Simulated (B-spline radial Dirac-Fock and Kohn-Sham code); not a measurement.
**The K-LL Auger spectrum of Lr³⁺**

System: Lr³⁺, configuration 1s2 2s2 2p6 3s2 3p6 3d10 4s2 4p6 4d10 4f14 5s2 5p6 5d10 5f13 6s2 6p6 7s1 (not the ground configuration).

Method: relaxed Dirac-Fock hole states (ΔSCF) with Breit and QED corrections and a finite nucleus. Computed with a radial B-spline solver. The two-hole levels come from diagonalising the Coulomb interaction among the jj configurations; intensities are independent-particle Coulomb rates. Kinetic energies are from the vacuum level. Correlation energy is missing from these numbers. Open outer shells are spectators and are not coupled to the holes. The rates lack the Breit term, which in heavy atoms raises K-L1L1 and K-L1L2. Labels follow the leading weight; the literature often keeps the label of the LS limit.

```csv
kinetic energy (eV),J,leading jj holes (weight),leading LS term (weight),intensity (%)
92326.1,0,L1L1 (1.00),¹S0 (1.00),18.8
93312.8,1,L1L2 (1.00),³P1 (0.65),28.4
93375.3,0,L1L2 (1.00),³P0 (1.00),5.9
94168.7,0,L2L2 (1.00),³P0 (0.66),2.2
100058.2,1,L1L3 (1.00),¹P1 (0.65),9.0
100186.8,2,L1L3 (1.00),³P2 (1.00),3.2
101039.1,2,L2L3 (1.00),¹D2 (0.67),25.5
101074.6,1,L2L3 (1.00),³P1 (1.00),0.3
107776.3,0,L3L3 (1.00),¹S0 (0.66),0.5
107851.6,2,L3L3 (1.00),³P2 (0.67),6.2
```

The strongest line, by its leading LS label ³P1, lies at 93312.8 eV. The mean weight of the leading component is 1.00 in jj and 0.80 in LS coupling, so jj labels describe these levels better.
